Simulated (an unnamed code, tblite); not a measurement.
Species of one formula, C₁₀H₂₀MnN₂O₄²⁺ (quartet), each relaxed with r2SCAN-D4/def2-SVP in the unnamed code.

The xTB rows come from tblite. Correlated methods freeze 21 core orbitals; core or outer-core shells of Mn are correlated, in sets that lack core-valence functions. Single mean-field runs in def2-TZVP are fitted with def2-universal-jkfit.

Run but left out: HF/STO-3G, HF/def2-SVP, PBE-QIDH/def2-TZVP, MP2/def2-SVP (A: ⟨S²⟩ 3.99 to 5.37, where a pure state has 3.75).

Other spin states weren't relaxed.

A: cis-[Mn(NH3)2(acac)2]2+ (C₁₀H₂₀MnN₂O₄²⁺)

B: trans-[Mn(NH3)2(acac)2]2+ (C10H20MnN2O4²⁺)

Problem. Estimate which lies lowest at each level, and how far above it the others are (kcal/mol).

Solution. 
```csv
level,A,B
GFN1-xTB,0.1,0.0
GFN2-xTB,0.0,4.1
PBE-D4/def2-SVP,0.0,1.3
PBE-D4/def2-TZVP,0.0,1.2
r2SCAN-D4/def2-TZVP,0.0,1.8
PBE0-D4/def2-SVP,0.0,1.9
PBE0-D4/def2-TZVP,0.0,1.6
RPA@PBE/def2-SVP,0.0,3.7
```
Point groups (tolerance 0.1 Å): A not assigned, B not assigned. A and B have the same bonds, so they are conformers or stereoisomers.
